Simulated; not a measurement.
Pa+, 90 electrons, occupied as [Rn] 5f2 7s2. Calculated with a radial shooting solver on a logarithmic mesh with Libxc functionals: Dirac Kohn-Sham, LB94 model potential, spin-unpolarised, spherical densities, finite nucleus; open shells fill j = l - 1/2 first; Fermi nuclear charge, rms radius 5.6995 fm.

Unscreened Slater integrals over Kohn-Sham orbitals (cm^-1). Large and small components are both included. Empty in this configuration: 5f7/2.

| integral | value |
|---|---|
| F0(7s1/2,7s1/2) | 54608 |
| F0(7s1/2,5f5/2) | 68027 |
| G3(7s1/2,5f5/2) | 5541.1 |
| F0(7s1/2,6p3/2) | 65842 |
| G1(7s1/2,6p3/2) | 8291.3 |
| F0(7s1/2,6p1/2) | 67037 |
| G1(7s1/2,6p1/2) | 5185.1 |
| F0(7s1/2,5f7/2) | 67811 |
| G3(7s1/2,5f7/2) | 5852.3 |
| F0(5f5/2,5f5/2) | 136320 |
| F2(5f5/2,5f5/2) | 66758 |
| F4(5f5/2,5f5/2) | 43088 |
| F0(5f5/2,6p3/2) | 114520 |
| F2(5f5/2,6p3/2) | 52414 |
| G2(5f5/2,6p3/2) | 37202 |
| G4(5f5/2,6p3/2) | 27047 |
| F0(5f5/2,6p1/2) | 124640 |
| G2(5f5/2,6p1/2) | 47175 |
| F0(5f5/2,5f7/2) | 134560 |
| F2(5f5/2,5f7/2) | 65797 |
| F4(5f5/2,5f7/2) | 42433 |
| G2(5f5/2,5f7/2) | 65735 |
| G4(5f5/2,5f7/2) | 42401 |
| G6(5f5/2,5f7/2) | 30922 |
| F0(6p3/2,6p3/2) | 103990 |
| F2(6p3/2,6p3/2) | 56889 |
| F0(6p3/2,6p1/2) | 110160 |
| G2(6p3/2,6p1/2) | 56895 |
| F0(6p3/2,5f7/2) | 113560 |
| F2(6p3/2,5f7/2) | 52554 |
| G2(6p3/2,5f7/2) | 38135 |
| G4(6p3/2,5f7/2) | 27592 |
| F0(6p1/2,6p1/2) | 118160 |
| F0(6p1/2,5f7/2) | 123390 |
| G4(6p1/2,5f7/2) | 33973 |
| F0(5f7/2,5f7/2) | 132850 |
| F2(5f7/2,5f7/2) | 64909 |
| F4(5f7/2,5f7/2) | 41837 |
| F6(5f7/2,5f7/2) | 30500 |

Run time: the run behind this needed 0.22 s of wall time on one thread (processor not recorded).
